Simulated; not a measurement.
Reaction (formal exchange of groups at the Si–C bond): `O/[C]([GaH2])=C/[SiH3]` + `F[SiH]1[CH2][AlH]1` → `F[Si]1([SiH3])[CH2][AlH]1` + `C=[C](O)[GaH2]`

Computed with an electronic-structure code on PBE0-D4/def2-TZVP structures; ΔE is electronic, products minus reactants. CCSD(T)/CBS adds triple-zeta CCSD(T) − MP2 to the extrapolated MP2 energy (def2 sets, frozen cores). DFT in def2-TZVPP. For Ga outer-core shells are correlated without core-valence functions, which leaves a few kJ/mol of doubt a bond. Scalar relativity is left out up to krypton. One conformer a species, not always the lowest.

```json
{"level": "r2SCAN-D4", "ΔE (kJ/mol)": "-11.8", "difference from CCSD(T)/CBS": "-4.5"}
{"level": "PBE0-D4", "ΔE (kJ/mol)": "-15.8", "difference from CCSD(T)/CBS": "-8.5"}
{"level": "PBE", "ΔE (kJ/mol)": "-18.8", "difference from CCSD(T)/CBS": "-11.5"}
{"level": "r2SCAN", "ΔE (kJ/mol)": "-12.0", "difference from CCSD(T)/CBS": "-4.7"}
{"level": "MP2/def2-TZVPP", "ΔE (kJ/mol)": "-1.7", "difference from CCSD(T)/CBS": "5.6"}
{"level": "SCS-MP2/def2-TZVPP", "ΔE (kJ/mol)": "-1.1", "difference from CCSD(T)/CBS": "6.2"}
{"level": "CCSD(T)/def2-TZVPP", "ΔE (kJ/mol)": "-7.2", "difference from CCSD(T)/CBS": "0.1"}
{"level": "HF/def2-QZVPP", "ΔE (kJ/mol)": "-3.7", "difference from CCSD(T)/CBS": "3.6"}
{"level": "HF/CBS(def2)", "ΔE (kJ/mol)": "-3.7", "difference from CCSD(T)/CBS": "3.6"}
{"level": "MP2/CBS(def2)", "ΔE (kJ/mol)": "-1.8", "difference from CCSD(T)/CBS": "5.5"}
{"level": "CCSD(T)/CBS", "ΔE (kJ/mol)": "-7.3", "difference from CCSD(T)/CBS": "0"}
```

Largest T1 diagnostic among the species: 0.014.

CCSD(T)/CBS has its own doubt, a few kJ/mol and more with outer-core shells, so smaller differences from it don't rank the levels.

Wall times of runs on species here (8 to 12 atoms): PBE0-D4/def2-TZVPP single point (4 runs), 3.2 to 4.1 s each; r2SCAN-D4/def2-TZVPP single point (4 runs), 4.2 to 6.5 s each; MP2/def2-QZVPP single point (4 runs), 17 to 27 s each; PBE0-D4/def2-TZVP relaxation (4 runs), 22 to 52 s each; PBE0-D4/def2-TZVP vibrational analysis (3 runs), 95 s to 3 min each; CCSD(T)/def2-TZVPP single point (4 runs), 56 s to 3.2 min each. They ran on 2 to 4 threads of various AMD EPYC, Arm Neoverse and Intel Xeon processors. The hosts were shared, and the program was a development build.
